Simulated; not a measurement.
Results at the PBE0-D4/def2-TZVP geometry: size of the dipole moment (ωB97M-V/def2-TZVPP) 2.02 D; size of the dipole moment (B3LYP/def2-TZVPP) 1.99 D; HOMO–LUMO gap (PBE/def2-TZVPP) 4.89 eV.

(1) Which molecule gave them?
A. `O=[N+]([O-])c1ccccc1O`
B. `C/C=C/Br`
C. `COC(OC)(OC)OC`
D. `[Au][Au]`

Answers

(1) B. The others give `COC(OC)(OC)OC`: 0.00, 0.00, 7.00; `[Au][Au]`: 0.00, 0.00, 2.05; `O=[N+]([O-])c1ccccc1O`: 5.64, 5.69, 3.20.

B3LYP here is the variant with VWN-RPA as its local correlation; programs differ in this.

Wall times of runs on species here: PBE0-D4/def2-TZVP vibrational analysis (2 runs), 7.5 s to 8 min each. They ran on 2 threads of AMD EPYC 7R13, plus one NVIDIA H100 GPU for one of the runs. Shared hosts and GPUs; development build.
